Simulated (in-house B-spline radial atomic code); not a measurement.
Inner levels of francium as electrons are removed. A shift is the extra binding of the orbital against the neutral atom ([Rn] 7s1). The density at the nucleus is averaged over the nuclear charge. Computed with a radial B-spline atomic code at the basis-set limit: Dirac-Hartree-Fock, average of the configuration, finite nuclei.

| ion | configuration | shift of 2s1/2 (eV) | shift of 3p3/2 (eV) | shift of 2p1/2 (eV) | radius of 2s1/2 (bohr) | radius of 3p3/2 (bohr) | radius of 2p1/2 (bohr) | Σ<r²> (bohr²) | change of density at nucleus (bohr⁻³) |
| --- | --- | --- | --- | --- | --- | --- | --- | --- | --- |
| Fr50+ | [Kr] 4d1 | 2605.25 | 2491.65 | 2608.92 | 0.061398 | 0.16437 | 0.050129 | 1.6045 | 4347.25 |
| Fr51+ | [Ar] 3d10 4s2 4p6 | 2703.57 | 2578.96 | 2707.95 | 0.061389 | 0.16415 | 0.050121 | 1.4716 | 5123.44 |
| Fr52+ | [Ar] 3d10 4s2 4p5 | 2802.46 | 2665.39 | 2808.27 | 0.061376 | 0.16416 | 0.050112 | 1.3411 | 5400.87 |
| Fr53+ | [Ar] 3d10 4s2 4p4 | 2902.25 | 2752.48 | 2909.52 | 0.061363 | 0.16397 | 0.050102 | 1.2128 | 5677.85 |
| Fr54+ | [Ar] 3d10 4s2 4p3 | 3002.95 | 2840.23 | 3011.71 | 0.06135 | 0.16378 | 0.050091 | 1.0867 | 5954.21 |
| Fr55+ | [Ar] 3d10 4s2 4p2 | 3104.54 | 2928.63 | 3114.85 | 0.061336 | 0.16359 | 0.05008 | 0.96279 | 6230.03 |
| Fr56+ | [Ar] 3d10 4s2 4p1 | 3207.04 | 3017.67 | 3218.91 | 0.061323 | 0.16339 | 0.050069 | 0.84095 | 6504.71 |
| Fr57+ | [Ar] 3d10 4s2 | 3310.43 | 3107.37 | 3323.91 | 0.061309 | 0.16319 | 0.050058 | 0.72118 | 6778.51 |
| Fr58+ | [Ar] 3d10 4s1 | 3413.99 | 3199.74 | 3430.95 | 0.061304 | 0.16297 | 0.050046 | 0.61048 | -12455.4 |
| Fr59+ | [Ar] 3d10 | 3518.36 | 3292.71 | 3538.86 | 0.061299 | 0.16274 | 0.050034 | 0.50147 | -32078.5 |
| Fr60+ | [Ar] 3d9 | 3714.46 | 3437.31 | 3737.31 | 0.061264 | 0.16195 | 0.050003 | 0.47253 | -30436.1 |
| Fr61+ | [Ar] 3d8 | 3912.68 | 3583.18 | 3937.98 | 0.061228 | 0.16116 | 0.049971 | 0.44432 | -28764.8 |
| Fr62+ | [Ar] 3d7 | 4113.02 | 3730.33 | 4140.87 | 0.061191 | 0.16037 | 0.049938 | 0.41681 | -27064.6 |
| Fr63+ | [Ar] 3d6 | 4315.47 | 3878.74 | 4345.99 | 0.061153 | 0.1596 | 0.049904 | 0.38999 | -25335.5 |
| Fr64+ | [Ar] 3d5 | 4520.02 | 4028.43 | 4553.31 | 0.061114 | 0.15882 | 0.04987 | 0.36383 | -23577.1 |
| Fr65+ | [Ar] 3d4 | 4726.67 | 4179.38 | 4762.85 | 0.061074 | 0.15806 | 0.049834 | 0.3383 | -21789.5 |
| Fr66+ | [Ar] 3d3 | 4935.42 | 4331.61 | 4974.59 | 0.061033 | 0.15729 | 0.049798 | 0.31341 | -19972.6 |
| Fr67+ | [Ar] 3d2 | 5146.26 | 4485.1 | 5188.54 | 0.060992 | 0.15654 | 0.049761 | 0.28911 | -18126.5 |
| Fr68+ | [Ar] 3d1 | 5359.18 | 4639.87 | 5404.69 | 0.060949 | 0.15578 | 0.049723 | 0.2654 | -16250.6 |

Run times: 20 timed runs behind this took 0.35 to 1.9 s of wall time each (median 0.58 s), on one thread (processor not recorded).
